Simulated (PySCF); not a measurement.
**Telling isomers of C5H10O2Si apart by NMR**

One averaged value for each set of equivalent atoms, no solvent model, one computed conformer, no relativistic terms. GIAO PBE0/pcSseg-1 shieldings; GFN2-xTB structure; PySCF 2.14.0 with density-fitted response routines.

δ = σ(ref) − σ, references computed at the same level: ¹H and ¹³C vs TMS. Where no couplings were computed, multiplicities follow the n + 1 count of equivalent neighbours, and m marks all less simple cases (inequivalent or close neighbours, rings, F or P nearby). Shifts are as computed. Against solution values, carbons near 30 ppm lie about +3 ppm off and those near 130 ppm about +5 ppm. Of 1309 compounds with measured shifts, 239 miss one by over three times the rms of a fit or turn the order of signals round; such compounds aren't used in these exercises.

(1) Tabulate the signals of `CC(=O)[C@@H]1C[C@@H]1O[SiH3]`, `C/C=C(\C)[SiH2]OC=O`, `C[C@@H]1COCC(=O)[SiH2]1`, `[SiH3]OCCC1=CCO1` and their relative energies.

(2) What is the quickest way to tell CC(=O)[C@@H]1C[C@@H]1O[SiH3] from C[C@@H]1COCC(=O)[SiH2]1?

(3) What is the quickest way to tell C/C=C(\C)[SiH2]OC=O from [SiH3]OCCC1=CCO1?

(4) What is the quickest way to tell C/C=C(\C)[SiH2]OC=O from C[C@@H]1COCC(=O)[SiH2]1?

Results:

(1) 
```tsv
SMILES	carbon types	δC	δH	E rel. (kcal/mol)
CC(=O)[C@@H]1C[C@@H]1O[SiH3]	1×C 2×CH 1×CH2 1×CH3	208.3, 60.5, 35.2, 30.9, 17.1	4.94 (s, 3H), 4.01 (m, 1H), 2.38 (s, 3H), 1.87 (m, 1H), 1.54 (m, 1H), 0.92 (m, 1H)	26.0
C/C=C(\C)[SiH2]OC=O	1×C 2×CH 2×CH3	165.1, 151.2, 134.4, 16.7, 15.1	8.14 (s, 1H), 6.93 (q, 1H), 5.22 (s, 2H), 1.90 (d, 3H), 1.69 (s, 3H)	0.0
C[C@@H]1COCC(=O)[SiH2]1	1×C 1×CH 2×CH2 1×CH3	248.6, 89.2, 78.7, 23.9, 15.5	4.53 (m, 1H), 4.32 (m, 1H), 4.14 (m, 1H), 3.88 (m, 1H), 3.78 (m, 1H), 3.37 (m, 1H), 1.77 (m, 1H), 1.10 (d, 3H)	33.1
[SiH3]OCCC1=CCO1	1×C 1×CH 3×CH2	177.9, 107.7, 77.4, 64.0, 35.9	5.56 (t, 1H), 5.14 (m, 2H), 4.90 (s, 3H), 4.06 (t, 2H), 2.53 (t, 2H)	51.2
```

Energies are electronic energies at PBE0/pcSseg-1 on these geometries, without zero-point or thermal terms, each for the one conformer computed, which needn't be the lowest.

(2) Both give the same number of carbon signals, but DEPT or the intensities differ. The first has a three-membered-ring carbon (CH2) at 17.1 ppm, the second an sp3 CH2 bonded to O, α to a carbonyl at 89.2 ppm. Their most deshielded carbons lie at 208.3 and 248.6 ppm. In the proton spectra the most deshielded non-exchanging signals are 4.94 (s, 3H) and 4.53 (m, 1H).

(3) Both give the same number of carbon signals, but DEPT or the intensities differ. The first has an allylic methyl carbon (CH3) at 16.7 ppm, the second an allylic sp3 CH2 bonded to O at 77.4 ppm. Their most deshielded carbons lie at 165.1 and 177.9 ppm. In the proton spectra the most deshielded non-exchanging signals are 8.14 (s, 1H) and 5.56 (t, 1H).

(4) Both give the same number of carbon signals, but DEPT or the intensities differ. The first has a carbonyl carbon (CH) at 165.1 ppm, the second a carbonyl carbon (C) at 248.6 ppm. In the proton spectra the most deshielded non-exchanging signals are 8.14 (s, 1H) and 4.53 (m, 1H).

Time and hardware: 4 timed runs behind this (PBE0/pcSseg-1 NMR shielding; inputs of 18 atoms) took 39 to 74 s of wall time each, on one thread of Arm Neoverse N1 or Arm Neoverse V2. The hosts were shared with other jobs, which can slow a run.
